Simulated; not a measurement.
`BN([SiH2]C)[SiH](C)C` + `[NH2][GaH2]` → `C[SiH](C)[NH][GaH2]` + `BN[SiH2]C`  (ligand exchange at the Si–N bond)

Program: an electronic-structure code. Geometries: PBE0-D4/def2-TZVP. ΔE: electronic, gas phase. CBS: MP2 limit from def2 TZ/QZ plus the TZ coupled-cluster correction, frozen cores. This one scheme is used for every species. DFT in def2-TZVPP. For Ga outer-core shells are correlated without core-valence functions, which leaves a few kJ/mol of doubt a bond. Scalar relativity is left out up to krypton. Each species was taken in one conformer, which may not be the lowest.

```json
{"species": "`BN([SiH2]C)[SiH](C)C`", "BHLYP energy (Eh)": "-781.42072"}
{"species": "`[NH2][GaH2]`", "BHLYP energy (Eh)": "-1981.98066"}
{"species": "`C[SiH](C)[NH][GaH2]`", "BHLYP energy (Eh)": "-2351.34266"}
{"species": "`BN[SiH2]C`", "BHLYP energy (Eh)": "-412.06526"}
```

Q: Work out ΔE.

A: ΔE = (-2351.34266) + (-412.06526) − (-781.42072) − (-1981.98066) = -0.00654 Eh = -0.18 eV. CCSD(T)/CBS gives -0.08 eV.

Largest T1 diagnostic among the species: 0.014.

The D4 term adds +0.09 eV with B3LYP and +0.06 eV with PBE0; it sums over pairs of atoms, weighted by their polarisabilities, and B3LYP, whose exchange is more repulsive, gets the larger term. In def2-TZVPP, CCSD(T) changes the Hartree–Fock value by +0.11 eV (the triples alone add +0.02 eV) and MP2 changes it by +0.12 eV.

B3LYP here is the variant with VWN-RPA as its local correlation; programs differ in this.

Wall-clock times of runs on species here (6 to 21 atoms): PBE0-D4/def2-TZVPP single point (4 runs), 0.45 to 9 s each on 2 to 4 threads, plus one NVIDIA H100 GPU for 2 of the runs; PBE0-D4/def2-TZVP vibrational analysis (3 runs), 11 s to 4.5 min each on 2 to 4 threads, plus one NVIDIA H100 GPU for one of the runs. They ran on AMD EPYC 7R13 or AMD EPYC 9R45 (where recorded). Some hosts and some GPUs were shared, and the program was a development build.
